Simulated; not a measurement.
Nudged elastic band run: H₈SW

Input:

```yaml
crystal:
  periodic: [false, false, false]
  atoms:
    - { symbol: W, position_ang: [-0.117243, -0.225614, 0.172263] }
    - { symbol: H, position_ang: [0.406101, -0.937812, 1.647354] }
    - { symbol: H, position_ang: [1.524457, -0.487705, 0.106107] }
    - { symbol: H, position_ang: [0.791149, 0.766915, -0.806245] }
    - { symbol: H, position_ang: [-0.900506, 1.297124, 0.018488] }
    - { symbol: H, position_ang: [-1.277494, -1.351792, -0.448017] }
    - { symbol: H, position_ang: [0.42135, -0.931409, -1.228429] }
    - { symbol: S, position_ang: [0.94421, 1.721732, 1.990197] }
    - { symbol: H, position_ang: [1.333093, 2.713248, 1.188193] }
    - { symbol: H, position_ang: [2.172781, 1.271414, 2.24579] }
basis:
  gaussian: { orbitals: def2-SVP }
hamiltonian:
  xc: hf
neb:
  order_check: false
  images: 9
  f_tol: 0.05
  max_iterations: 60
  final_atoms:
    - { symbol: W, position_ang: [0.2112973, 0.35022386, -0.52051873] }
    - { symbol: H, position_ang: [0.27193117, -0.61786129, 3.47925062] }
    - { symbol: H, position_ang: [1.65989472, -0.28748305, -0.02478504] }
    - { symbol: H, position_ang: [-0.75142677, 1.33385162, 0.40927722] }
    - { symbol: H, position_ang: [-1.17179199, -0.30887017, 0.16209806] }
    - { symbol: H, position_ang: [0.23288093, -1.29101823, -0.13358659] }
    - { symbol: H, position_ang: [0.04104488, 0.54342265, -2.2195657] }
    - { symbol: S, position_ang: [1.46358071, 2.21218948, 0.25704264] }
    - { symbol: H, position_ang: [2.7330636, 1.85295291, 0.03753645] }
    - { symbol: H, position_ang: [0.60742345, 0.04869323, 3.43895207] }
  initial_path:
    images:
      - { positions_ang: [[-0.117243, -0.225614, 0.172263], [0.406101, -0.937812, 1.647354], [1.524457, -0.487705, 0.106107], [0.791149, 0.766915, -0.806245], [-0.900506, 1.297124, 0.018488], [-1.277494, -1.351792, -0.448017], [0.42135, -0.931409, -1.228429], [0.94421, 1.721732, 1.990197], [1.333093, 2.713248, 1.188193], [2.172781, 1.271414, 2.24579]] }
      - { positions_ang: [[-0.08835144, -0.18637879, 0.13686452], [0.28185103, -0.69259902, 1.72315068], [1.56511512, -0.42195758, 0.12857615], [0.67063142, 0.94658034, -0.69510616], [-1.0550684, 1.05771759, -0.0307919], [-1.0488215, -1.42625713, -0.31019519], [0.38279982, -0.80380979, -1.32121902], [1.12911538, 1.73783983, 1.75268743], [1.61147838, 2.41460628, 1.29953146], [1.84914819, 1.21035928, 2.20220303]] }
      - { positions_ang: [[-0.05945988, -0.14714359, 0.10146604], [0.15760106, -0.44738605, 1.79894737], [1.60577323, -0.35621016, 0.15104529], [0.55011384, 1.12624568, -0.58396733], [-1.20963079, 0.81831118, -0.08007181], [-0.820149, -1.50072226, -0.17237338], [0.34424964, -0.67621059, -1.41400904], [1.31402076, 1.75394765, 1.51517787], [1.88986375, 2.11596456, 1.41086993], [1.52551538, 1.14930456, 2.15861606]] }
      - { positions_ang: [[-0.03056832, -0.10790838, 0.06606757], [0.03335109, -0.20217307, 1.87474405], [1.64643135, -0.29046274, 0.17351444], [0.42959626, 1.30591102, -0.47282849], [-1.36419319, 0.57890477, -0.12935171], [-0.5914765, -1.57518739, -0.03455158], [0.30569946, -0.54861138, -1.50679906], [1.49892613, 1.77005548, 1.2776683], [2.16824913, 1.81732284, 1.52220839], [1.20188258, 1.08824985, 2.11502908]] }
      - { positions_ang: [[-0.00167676, -0.06867318, 0.03066909], [-0.09089888, 0.0430399, 1.95054074], [1.68708947, -0.22471531, 0.19598359], [0.30907868, 1.48557636, -0.36168965], [-1.51875558, 0.33949836, -0.17863161], [-0.362804, -1.64965251, 0.10327023], [0.26714927, -0.42101218, -1.59958908], [1.68383151, 1.7861633, 1.04015874], [2.44663451, 1.51868113, 1.63354685], [0.87824977, 1.02719513, 2.07144211]] }
      - { positions_ang: [[0.0272148, -0.02943797, -0.00472939], [-0.21514885, 0.28825288, 2.02633742], [1.72774758, -0.15896789, 0.21845273], [0.18856111, 1.6652417, -0.25055082], [-1.67331798, 0.10009195, -0.22791151], [-0.1341315, -1.72411764, 0.24109204], [0.22859909, -0.29341297, -1.69237911], [1.86873689, 1.80227113, 0.80264917], [2.72501989, 1.22003941, 1.74488532], [0.55461696, 0.96614041, 2.02785514]] }
      - { positions_ang: [[0.0640313, 0.0464944, -0.10788726], [-0.11773284, 0.10703004, 2.31692006], [1.71417701, -0.18467092, 0.16980518], [0.00056353, 1.59896369, -0.11858521], [-1.57301278, 0.01829953, -0.1499096], [-0.06072901, -1.63749776, 0.16615631], [0.19108825, -0.12604585, -1.79781642], [1.78770565, 1.8842548, 0.69352787], [2.72662863, 1.34662211, 1.40341554], [0.56517826, 0.78265097, 2.31007453]] }
      - { positions_ang: [[0.1008478, 0.12242676, -0.21104513], [-0.02031684, -0.07419279, 2.6075027], [1.70060644, -0.21037395, 0.12115762], [-0.18743404, 1.53268567, 0.0133804], [-1.47270758, -0.06349289, -0.07190768], [0.01267347, -1.55087788, 0.09122059], [0.15357741, 0.04132128, -1.90325374], [1.70667442, 1.96623847, 0.58440656], [2.72823737, 1.47320481, 1.06194577], [0.57573956, 0.59916154, 2.59229391]] }
      - { positions_ang: [[0.1376643, 0.19835913, -0.31420299], [0.07709916, -0.25541563, 2.89808534], [1.68703586, -0.23607699, 0.07251007], [-0.37543162, 1.46640766, 0.14534601], [-1.37240238, -0.14528532, 0.00609423], [0.08607596, -1.464258, 0.01628486], [0.11606656, 0.2086884, -2.00869106], [1.62564318, 2.04822214, 0.47528525], [2.72984612, 1.59978751, 0.720476], [0.58630086, 0.4156721, 2.8745133]] }
      - { positions_ang: [[0.1744808, 0.27429149, -0.41736086], [0.17451517, -0.43663846, 3.18866798], [1.67346529, -0.26178002, 0.02386251], [-0.56342919, 1.40012964, 0.27731161], [-1.27209719, -0.22707774, 0.08409615], [0.15947845, -1.37763811, -0.05865087], [0.07855572, 0.37605552, -2.11412838], [1.54461194, 2.13020581, 0.36616394], [2.73145486, 1.72637021, 0.37900622], [0.59686215, 0.23218266, 3.15673269]] }
      - { positions_ang: [[0.2112973, 0.35022386, -0.52051873], [0.27193117, -0.61786129, 3.47925062], [1.65989472, -0.28748305, -0.02478504], [-0.75142677, 1.33385162, 0.40927722], [-1.17179199, -0.30887017, 0.16209806], [0.23288093, -1.29101823, -0.13358659], [0.04104488, 0.54342265, -2.2195657], [1.46358071, 2.21218948, 0.25704264], [2.7330636, 1.85295291, 0.03753645], [0.60742345, 0.04869323, 3.43895207]] }
```

Run as:

```bash
$ dft run input.yaml --threads 1 --pin off --max-ram 2048MiB --backend cpu --events-out ev --progress --plain --runs-dir out
```

Output, in part (warnings, iteration lines):

```
NEB end point (image 0): max|allowed force component| = 3.165e-3 eV/Å (the criterion of neb.relax_end_points is 1.000e-2)
NEB end point (image 10): max|allowed force component| = 2.400e-2 eV/Å (the criterion of neb.relax_end_points is 1.000e-2)
NEB iter   1: max|band force component| = 1.185e2 eV/Å  barrier→ = 32.3874 eV  barrier← = 32.4661 eV  Δτ_max = 0.2000 Å  (1244 SCF iters)
NEB iter   2: max|band force component| = 5.183e1 eV/Å  barrier→ = 12.5516 eV  barrier← = 12.6303 eV  Δτ_max = 0.2000 Å  (430 SCF iters)
NEB iter   3: max|band force component| = 2.974e1 eV/Å  barrier→ = 6.0548 eV  barrier← = 6.1335 eV  Δτ_max = 0.2000 Å  (382 SCF iters)
NEB iter   4: max|band force component| = 1.370e1 eV/Å  barrier→ = 2.7653 eV  barrier← = 2.8440 eV  Δτ_max = 0.2000 Å  (380 SCF iters)
NEB iter   5: max|band force component| = 6.984e0 eV/Å  barrier→ = 1.5193 eV  barrier← = 1.5980 eV  Δτ_max = 0.2000 Å  (371 SCF iters)
NEB iter   6: max|band force component| = 3.341e0 eV/Å  barrier→ = 1.2615 eV  barrier← = 1.3402 eV  Δτ_max = 0.2000 Å  (361 SCF iters)
NEB iter   7: max|band force component| = 2.137e0 eV/Å  barrier→ = 1.3494 eV  barrier← = 1.4281 eV  Δτ_max = 0.1992 Å  (368 SCF iters)
NEB iter   8: max|band force component| = 2.253e0 eV/Å  barrier→ = 1.3626 eV  barrier← = 1.4413 eV  Δτ_max = 0.1010 Å  (374 SCF iters)
NEB iter   9: max|band force component| = 1.914e0 eV/Å  barrier→ = 1.1006 eV  barrier← = 1.1793 eV  Δτ_max = 0.1012 Å  (359 SCF iters)
NEB iter  10: max|band force component| = 2.224e0 eV/Å  barrier→ = 0.8835 eV  barrier← = 0.9622 eV  Δτ_max = 0.1008 Å  (348 SCF iters)
NEB iter  11: max|band force component| = 1.286e0 eV/Å  barrier→ = 0.6555 eV  barrier← = 0.7343 eV  Δτ_max = 0.2000 Å  (350 SCF iters)
NEB iter  12: max|band force component| = 2.161e0 eV/Å  barrier→ = 0.6957 eV  barrier← = 0.7744 eV  Δτ_max = 0.1029 Å  (352 SCF iters)
NEB iter  13: max|band force component| = 1.275e0 eV/Å  barrier→ = 0.7368 eV  barrier← = 0.8155 eV  Δτ_max = 0.1021 Å  (343 SCF iters)
NEB iter  14: max|band force component| = 8.653e-1 eV/Å  barrier→ = 0.7640 eV  barrier← = 0.8428 eV  Δτ_max = 0.1010 Å  (353 SCF iters)
NEB iter  15: max|band force component| = 5.926e-1 eV/Å  barrier→ = 0.7859 eV  barrier← = 0.8647 eV  Δτ_max = 0.1028 Å  (349 SCF iters)
NEB iter  16: max|band force component| = 6.979e-1 eV/Å  barrier→ = 0.7800 eV  barrier← = 0.8588 eV  Δτ_max = 0.0508 Å  (353 SCF iters)
NEB iter  17: max|band force component| = 7.062e-1 eV/Å  barrier→ = 0.7573 eV  barrier← = 0.8360 eV  Δτ_max = 0.0507 Å  (343 SCF iters)
NEB iter  18: max|band force component| = 6.366e-1 eV/Å  barrier→ = 0.7376 eV  barrier← = 0.8164 eV  Δτ_max = 0.0507 Å  (345 SCF iters)
NEB iter  19: max|band force component| = 5.795e-1 eV/Å  barrier→ = 0.7272 eV  barrier← = 0.8059 eV  Δτ_max = 0.0507 Å  (345 SCF iters)
NEB iter  20: max|band force component| = 5.183e-1 eV/Å  barrier→ = 0.7166 eV  barrier← = 0.7953 eV  Δτ_max = 0.0505 Å  (337 SCF iters)
NEB iter  21: max|band force component| = 4.784e-1 eV/Å  barrier→ = 0.6971 eV  barrier← = 0.7758 eV  CI = image 8  Δτ_max = 0.1019 Å  (342 SCF iters)
NEB iter  22: max|band force component| = 4.921e-1 eV/Å  barrier→ = 0.6761 eV  barrier← = 0.7548 eV  CI = image 8  Δτ_max = 0.1003 Å  (328 SCF iters)
NEB iter  23: max|band force component| = 6.749e-1 eV/Å  barrier→ = 0.7260 eV  barrier← = 0.8047 eV  CI = image 4  Δτ_max = 0.0503 Å  (341 SCF iters)
NEB iter  24: max|band force component| = 6.004e-1 eV/Å  barrier→ = 0.7390 eV  barrier← = 0.8178 eV  CI = image 4  Δτ_max = 0.0504 Å  (326 SCF iters)
NEB iter  25: max|band force component| = 5.873e-1 eV/Å  barrier→ = 0.7983 eV  barrier← = 0.8771 eV  CI = image 4  Δτ_max = 0.1017 Å  (325 SCF iters)
NEB iter  26: max|band force component| = 5.180e-1 eV/Å  barrier→ = 0.9179 eV  barrier← = 0.9966 eV  CI = image 4  Δτ_max = 0.1020 Å  (344 SCF iters)
NEB iter  27: max|band force component| = 6.475e-1 eV/Å  barrier→ = 1.0102 eV  barrier← = 1.0889 eV  CI = image 4  Δτ_max = 0.0505 Å  (342 SCF iters)
NEB iter  28: max|band force component| = 5.891e-1 eV/Å  barrier→ = 1.0032 eV  barrier← = 1.0819 eV  CI = image 4  Δτ_max = 0.0505 Å  (345 SCF iters)
NEB iter  29: max|band force component| = 4.541e-1 eV/Å  barrier→ = 0.9826 eV  barrier← = 1.0614 eV  CI = image 4  Δτ_max = 0.1014 Å  (335 SCF iters)
NEB iter  30: max|band force component| = 2.636e-1 eV/Å  barrier→ = 0.9428 eV  barrier← = 1.0215 eV  CI = image 4  Δτ_max = 0.2000 Å  (356 SCF iters)
NEB iter  31: max|band force component| = 6.331e-1 eV/Å  barrier→ = 0.9367 eV  barrier← = 1.0154 eV  CI = image 4  Δτ_max = 0.1000 Å  (359 SCF iters)
NEB iter  32: max|band force component| = 1.005e0 eV/Å  barrier→ = 0.9317 eV  barrier← = 1.0104 eV  CI = image 4  Δτ_max = 0.0501 Å  (350 SCF iters)
NEB iter  33: max|band force component| = 8.202e-1 eV/Å  barrier→ = 0.9267 eV  barrier← = 1.0055 eV  CI = image 4  Δτ_max = 0.0500 Å  (349 SCF iters)
NEB iter  34: max|band force component| = 5.032e-1 eV/Å  barrier→ = 0.9191 eV  barrier← = 0.9979 eV  CI = image 4  Δτ_max = 0.1001 Å  (340 SCF iters)
NEB iter  35: max|band force component| = 7.905e-1 eV/Å  barrier→ = 0.9148 eV  barrier← = 0.9935 eV  CI = image 4  Δτ_max = 0.1023 Å  (343 SCF iters)
NEB iter  36: max|band force component| = 7.635e-1 eV/Å  barrier→ = 0.9139 eV  barrier← = 0.9927 eV  CI = image 4  Δτ_max = 0.2000 Å  (340 SCF iters)
NEB iter  37: max|band force component| = 5.324e-1 eV/Å  barrier→ = 0.9136 eV  barrier← = 0.9924 eV  CI = image 4  Δτ_max = 0.2000 Å  (349 SCF iters)
NEB iter  38: max|band force component| = 5.809e-1 eV/Å  barrier→ = 0.9135 eV  barrier← = 0.9923 eV  CI = image 4  Δτ_max = 0.2000 Å  (344 SCF iters)
NEB iter  39: max|band force component| = 5.802e-1 eV/Å  barrier→ = 0.9135 eV  barrier← = 0.9922 eV  CI = image 4  Δτ_max = 0.1001 Å  (337 SCF iters)
NEB iter  40: max|band force component| = 5.787e-1 eV/Å  barrier→ = 0.9135 eV  barrier← = 0.9922 eV  CI = image 4  Δτ_max = 0.2000 Å  (338 SCF iters)
NEB iter  41: max|band force component| = 1.001e0 eV/Å  barrier→ = 0.9135 eV  barrier← = 0.9922 eV  CI = image 4  Δτ_max = 0.2000 Å  (340 SCF iters)
NEB iter  42: max|band force component| = 1.037e0 eV/Å  barrier→ = 0.9134 eV  barrier← = 0.9922 eV  CI = image 4  Δτ_max = 0.2000 Å  (331 SCF iters)
NEB iter  43: max|band force component| = 1.066e0 eV/Å  barrier→ = 0.9134 eV  barrier← = 0.9922 eV  CI = image 4  Δτ_max = 0.2000 Å  (334 SCF iters)
NEB iter  44: max|band force component| = 8.615e-1 eV/Å  barrier→ = 0.9134 eV  barrier← = 0.9922 eV  CI = image 4  Δτ_max = 0.2000 Å  (343 SCF iters)
NEB iter  45: max|band force component| = 7.897e-1 eV/Å  barrier→ = 0.9134 eV  barrier← = 0.9922 eV  CI = image 4  Δτ_max = 0.2000 Å  (340 SCF iters)
NEB iter  46: max|band force component| = 6.008e-1 eV/Å  barrier→ = 0.9134 eV  barrier← = 0.9922 eV  CI = image 4  Δτ_max = 0.2000 Å  (341 SCF iters)
NEB iter  47: max|band force component| = 6.690e-1 eV/Å  barrier→ = 0.9135 eV  barrier← = 0.9923 eV  CI = image 4  Δτ_max = 0.1001 Å  (337 SCF iters)
NEB iter  48: max|band force component| = 7.737e-1 eV/Å  barrier→ = 0.9134 eV  barrier← = 0.9921 eV  CI = image 4  Δτ_max = 0.0501 Å  (332 SCF iters)
NEB iter  49: max|band force component| = 5.631e-1 eV/Å  barrier→ = 0.9134 eV  barrier← = 0.9921 eV  CI = image 4  Δτ_max = 0.0502 Å  (324 SCF iters)
NEB iter  50: max|band force component| = 5.366e-1 eV/Å  barrier→ = 0.9142 eV  barrier← = 0.9930 eV  CI = image 4  Δτ_max = 0.1004 Å  (339 SCF iters)
NEB iter  51: max|band force component| = 5.159e-1 eV/Å  barrier→ = 0.9095 eV  barrier← = 0.9882 eV  CI = image 4  Δτ_max = 0.2000 Å  (345 SCF iters)
NEB iter  52: max|band force component| = 5.430e-1 eV/Å  barrier→ = 0.8964 eV  barrier← = 0.9751 eV  CI = image 4  Δτ_max = 0.1018 Å  (342 SCF iters)
NEB iter  53: max|band force component| = 5.541e-1 eV/Å  barrier→ = 0.8607 eV  barrier← = 0.9394 eV  CI = image 4  Δτ_max = 0.1012 Å  (340 SCF iters)
NEB iter  54: max|band force component| = 7.585e-1 eV/Å  barrier→ = 0.7343 eV  barrier← = 0.8130 eV  CI = image 4  Δτ_max = 0.1021 Å  (333 SCF iters)
NEB iter  55: max|band force component| = 6.121e-1 eV/Å  barrier→ = 0.7251 eV  barrier← = 0.8039 eV  CI = image 4  Δτ_max = 0.2000 Å  (337 SCF iters)
NEB iter  56: max|band force component| = 1.168e0 eV/Å  barrier→ = 0.6198 eV  barrier← = 0.6985 eV  CI = image 4  Δτ_max = 0.1008 Å  (332 SCF iters)
NEB iter  57: max|band force component| = 1.102e0 eV/Å  barrier→ = 0.6545 eV  barrier← = 0.7332 eV  CI = image 4  Δτ_max = 0.2000 Å  (329 SCF iters)
NEB iter  58: max|band force component| = 9.180e-1 eV/Å  barrier→ = 0.4055 eV  barrier← = 0.4842 eV  CI = image 4  Δτ_max = 0.2000 Å  (335 SCF iters)
NEB iter  59: max|band force component| = 8.528e-1 eV/Å  barrier→ = 0.3335 eV  barrier← = 0.4122 eV  CI = image 4  Δτ_max = 0.2000 Å  (343 SCF iters)
NEB iter  60: max|band force component| = 7.342e-1 eV/Å  barrier→ = 0.3359 eV  barrier← = 0.4146 eV  CI = image 4  Δτ_max = 0.1013 Å  (342 SCF iters)
Error: NEB band did not converge after 60 iterations: max|band force component| = 7.34e-1 eV/Å (threshold 5.0e-2); raise `neb.max_iterations` in a new run, which can start from the last band evaluated (`neb.initial_path`, with `crystal.atoms` and `neb.final_atoms` set to its first and last images), …
```

The run ended unconverged. The band didn't meet its force threshold, so its energies are provisional: the largest band force was still 0.73 eV/Å, and over the last iterations the top moved between 0.33 and 0.41 eV. Neighbouring images lie up to 3.9 Å apart, so the band is torn or far too coarse. Inner images lie below an end point, which means an intermediate or an end that isn't the lowest structure nearby. The orbitals stay closed-shell, which can raise the energy where a bond breaks towards radicals; this wasn't checked here.

Final band (atoms are numbered from 1 in the order of the input):

| image | path coordinate (Å) | energy (kcal/mol) | W1–H2 (Å) | S8–H10 (Å) | H2–H10 (Å) |
| --- | --- | --- | --- | --- | --- |
| 0 | 0.00 | 0.0 | 1.72 | 1.33 | 2.89 |
| 1 | 3.89 | 2.9 | 1.73 | 1.33 | 2.76 |
| 2 | 7.77 | 5.5 | 1.73 | 1.34 | 3.39 |
| 3 | 11.65 | 4.4 | 1.71 | 1.34 | 4.71 |
| 4 | 15.54 | 7.7 | 1.70 | 1.31 | 1.91 |
| 5 | 19.00 | -11.9 | 2.24 | 3.01 | 0.76 |
| 6 | 22.46 | -11.6 | 4.89 | 5.31 | 0.75 |
| 7 | 25.92 | -12.4 | 5.34 | 5.41 | 0.75 |
| 8 | 29.37 | -7.2 | 5.88 | 5.44 | 0.75 |
| 9 | 32.84 | -11.5 | 6.23 | 5.76 | 0.75 |
| 10 | 36.31 | -1.8 | 4.12 | 3.94 | 0.75 |

The run took 7.1 min on 1 thread of AMD EPYC 9B45 (Zen 5) (shared host), peak memory 0.22 GiB.
